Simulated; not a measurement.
All-electron atom: the protactinium anion Pa- in [Rn] 5f2 6d2 7s2.

Method: scalar-relativistic Kohn-Sham, LDA (Slater exchange, VWN5 correlation), spin-unpolarised, spherical densities, point nucleus; hard spherical wall at 20 bohr; computed with a radial shooting solver on a logarithmic mesh with Libxc functionals.

Energy parts (hartree):
| part | energy |
|---|---|
| total | -27192.3015 |
| kinetic | 31867.1562 |
| electron-nucleus | -68771.1873 |
| Hartree | 10161.0227 |
| exchange-correlation | -449.2931 |

Orbitals (lengths in bohr, moments of r in powers of bohr; <r^-3> diverges for s and p1/2; r(90%) holds 90 % of the orbital's charge):
orbital  occ.  eigenvalue (hartree)   <r^-3>      <r^2>  r(90%)
1s          2             -4151.417        -  0.0002697  0.0257
2s          2             -772.8608        -   0.004037  0.0909
2p          6             -644.2911    45350   0.003593  0.0886
3s          2             -194.2333        -    0.02587   0.221
3p          6             -158.4651    10950    0.02765   0.231
3d         10             -126.9631     1229    0.02300   0.217
4s          2             -48.95990        -     0.1199   0.466
4p          6             -37.27489     2863     0.1398   0.507
4d         10             -25.36345    291.9     0.1528   0.539
4f         14             -12.66320    64.76     0.1539   0.563
5s          2             -10.66261        -     0.5189   0.962
5p          6              -7.06598    669.8     0.6617    1.09
5d         10              -3.25334    54.95     0.9342    1.32
6s          2              -1.51535        -      2.537    2.14
6p          6              -0.65663    106.9      3.932    2.70
7s          2              -0.01217        -      24.01    6.89
7p          0               0.06039    1.624      113.2    15.0
6d          2               0.06200    2.399      31.92    9.16
5f          2               0.07779    4.554      4.255    2.83
7d          0               0.08682   0.5209      170.4    16.7
6f          0               0.10223  0.02885      195.1    17.0

The highest occupied level is 5f at 2.117 eV. The configuration is held as typed, so some empty levels lie below it. Summed over all electrons, <r^2> = 168.6 bohr^2, which gives a Langevin (diamagnetic) susceptibility term of -134 x 10^-6 cm^3/mol. The pressure on the wall is 0.00211 GPa. The density falls to 0.001 e/bohr^3 at r = 5.79 bohr.

Timing: the calculation behind this needed 0.22 s of wall time on one thread (processor not recorded).
